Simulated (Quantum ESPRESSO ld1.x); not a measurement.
Species: Fm79+. Configuration: [Ar] 3d3.

Calculated with ld1.x of Quantum ESPRESSO 7.5: Dirac Kohn-Sham, PBEsol, spin-unpolarised, spherical densities, point nucleus; open shells are shared between the two j in proportion to 2j + 1.

Energy parts (Ry):
| part | energy |
|---|---|
| total | -54697.27 |
| kinetic | 74603.72 |
| electron-nucleus | -134219.03 |
| Hartree | 5508.07 |
| exchange-correlation | -590.03 |

Orbitals (lengths in bohr, moments of r in powers of bohr; <r^-3> diverges for s and p1/2; r(max) is where P^2 peaks):
orbital  occ.  eigenvalue (Ry)  <r^-3>      <r>  r(max)
1s1/2       2         -10979.6       -  0.01197  0.0069
2s1/2       2         -2512.07       -  0.04909   0.042
2p1/2       2         -2448.09       -  0.03926   0.030
2p3/2       4         -2012.75   48770  0.05045   0.039
3s1/2       2         -963.967       -   0.1238   0.117
3p1/2       2         -938.872       -   0.1151   0.108
3p3/2       4         -824.741   14200   0.1327   0.125
3d3/2     1.2         -792.687    2594   0.1128   0.095
3d5/2     1.8         -769.586    1898   0.1178   0.099
4s1/2       0         -498.281       -   0.2380   0.239
4p1/2       0         -487.384       -   0.2311   0.232
4p3/2       0         -443.762    5688   0.2551   0.260

The highest occupied level is 3d5/2 at -10470.8 eV. The density falls to 0.001 e/bohr^3 at r = 0.44 bohr.

Cost: the run behind this took 0.63 s of wall time on one thread (processor not recorded).
